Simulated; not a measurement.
Harmonic frequencies (cm⁻¹) at PBE0-D4/def2-TZVP from the program: 29, 64, 89, 101, 116, 122, 131, 377, 393, 426, 468, 478, 514, 527, 529, 1165, 1170, 1399, 1402, 1407, 1409, 3011, 3012, 3098, 3100, 3106, 3106.

Task: Which molecule is it?
A. `C#[C][Zr]([OH])([F])[Cl]`
B. `C#[C][Zr]([OH])([C]#C)[C]#C`
C. `C[O][Zr]([CH3])([Cl])[Cl]`
D. `[CH3][Zr]([CH3])([Cl])[Cl]`

Result: D.

Wall times of runs on species here: PBE0-D4/def2-TZVP vibrational analysis (4 runs), 81 s to 3.3 min each. They ran on 2 to 4 threads of various AMD EPYC and Arm Neoverse processors (where recorded), plus one NVIDIA H100 GPU for 2 of the runs. Some shared hosts and GPUs; development build.
